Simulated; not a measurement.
Reactions of C₂H₇FO₂Si₂ (`C=C[SiH2][Si](O)(O)F`).

Calculated with an electronic-structure code (gas phase, PBE0-D4/def2-TZVP geometries, no zero-point term in ΔE). CCSD(T)/CBS is the MP2 limit (def2-TZVPP, def2-QZVPP) plus CCSD(T) − MP2 in def2-TZVPP, frozen cores. This one scheme is used for every species. DFT in def2-TZVPP. For Ge outer-core shells are correlated without core-valence functions, which leaves a few kJ/mol of doubt a bond. Scalar relativity is left out up to krypton. One conformer a species, not always the lowest.

| reaction | CCSD(T)/CBS(def2) (kJ/mol) |
| --- | --- |
| `C=C[SiH2][Si](O)(O)F` → `O[SiH](O)/C=C\[SiH2]F` | ? |
| `C=C[SiH2][Si](O)(O)F` + NH₃ → `C=C[SiH2]N` + `O[SiH](O)F` | -60 |
| `C=C[SiH2][Si](O)(O)F` + H₂ → `O[SiH](O)F` + `C=C[SiH3]` | -32 |
| `C=C[SiH2][Si](O)(O)F` + `B[S][GeH3]` → `C=C[SiH2][S][GeH3]` + `B[Si](O)(O)F` | ? |
| `C=C[SiH2][Si](O)(O)F` → `C=C[Si@@H](O)[Si@@H](O)F` | 36 |
| `C=C[SiH2][Si](O)(O)F` + `CCC` → `C=CC(C)C` + `O[Si](O)(F)[SiH3]` | 23 |

(1) Fill in the missing values. (Best estimate.)

Largest T1 diagnostic: 0.014, for `B[S][GeH3]`.

Results:

(1) The program gave: `C=C[SiH2][Si](O)(O)F` → `O[SiH](O)/C=C\[SiH2]F`: +8.5 kJ/mol; `C=C[SiH2][Si](O)(O)F` + `B[S][GeH3]` → `C=C[SiH2][S][GeH3]` + `B[Si](O)(O)F`: +42.4 kJ/mol.

Wall-clock times of runs on species here: PBE0-D4/def2-TZVP vibrational analysis (10 runs), 0.15 s to 5.3 min each. They ran on 2 to 4 threads of various AMD EPYC and Arm Neoverse processors (where recorded), plus one NVIDIA H100 GPU for one of the runs. Some shared hosts and GPUs; development build.
